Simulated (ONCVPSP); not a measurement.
# Pd ONCV: all-electron and pseudo phase curves

| Item | Value |
| --- | --- |
| Element | palladium |
| Generator | ONCVPSP 4.0.1 |
| Type | optimised norm-conserving Vanderbilt (ONCV) |
| Functional | PBEsol |
| Relativity | scalar-relativistic |
| Frozen core | [Ar] 3d10 4s2 |
| Valence charge | 16 |
| Reference configuration | 4p6 4d10 |
| Partial waves | s scattering state at 0.02 Ha: rc 2.20 bohr, ncon 4, nbas 7, qcut 2.8 1/bohr, 2 projectors, debl 0.4 Ha; 4p: rc 1.55 bohr, ncon 4, nbas 7, qcut 9.7 1/bohr, 2 projectors, debl 3.1 Ha; 4d: rc 2.15 bohr, ncon 4, nbas 9, qcut 7.2 1/bohr, 2 projectors, debl 0.5 Ha |
| Local potential | polynomial inside 1.10 bohr (lpopt 5, dvloc0 2 Ha) |
| Core correction | none |

In the s channel the program set the typed energies aside and used 0.050, 0.450 Ha.

The phase is arctan(r·R′/R) of the radial function R(r), unwrapped; energies in Ha, scanned from -3 to 5 Ha. A pole is an energy at which the radial function vanishes at the test radius. The pseudo phase is shifted by a multiple of π to meet the all-electron one at the reference energy, and phase errors are pseudo minus all-electron; the curves can meet again beyond the range given. Levels narrower than the energy grid can be missing from the lists of poles.

```csv
channel,radius (bohr),reference energy (Ha),"poles, all-electron","poles, pseudo",unbroken range about the reference energy with phases within 0.05 rad,phase error 1 Ha above the reference energy (rad)
s,2.23,0.05,2.02,"1.94, 3.59",-2.9 to 2.4,-0.001
p,1.57,-1.88,-1.18,-1.18,the whole range,-0.000
d,2.18,-0.15,"0.18, 4.46","0.18, 4.90",the whole range,+0.000
```

Note: ghosts flagged at negative energy: s at -105.2 eV (a further GHOST(-) flag falls on a real empty level of the atom); GHOST(+) flagged for s at 80.8 eV. A true bound ghost makes a file unfit for plane-wave use.

Phases in the s channel:

```
E (Ha)  all-electron  pseudo
 -2.98         1.399   1.334
 -2.76         1.346   1.319
 -2.54         1.318   1.302
 -2.32         1.294   1.282
 -2.10         1.267   1.258
 -1.88         1.236   1.230
 -1.66         1.198   1.193
 -1.44         1.149   1.145
 -1.22         1.082   1.079
 -1.00         0.986   0.983
 -0.78         0.837   0.835
 -0.56         0.590   0.589
 -0.34         0.179   0.178
 -0.12        -0.357  -0.357
  0.10        -0.792  -0.792
  0.32        -1.057  -1.057
  0.54        -1.216  -1.216
  0.76        -1.319  -1.319
  0.98        -1.391  -1.391
  1.20        -1.444  -1.445
  1.42        -1.486  -1.488
  1.64        -1.521  -1.525
  1.86        -1.551  -1.559
  2.08        -1.579  -1.594
  2.30        -1.604  -1.636
  2.52        -1.630  -1.702
  2.74        -1.656  -1.903
  2.96        -1.685  -4.126
  3.18        -1.717  -4.587
  3.40        -1.757  -4.674
  3.62        -1.807  -4.717
  3.84        -1.877  -4.747
  4.06        -1.985  -4.773
  4.28        -2.172  -4.797
  4.50        -2.545  -4.821
  4.72        -3.225  -4.846
  4.94        -3.845  -4.875
```

Timing: the ONCVPSP run behind this took 7.2 s (wall time) on one thread (processor not recorded).
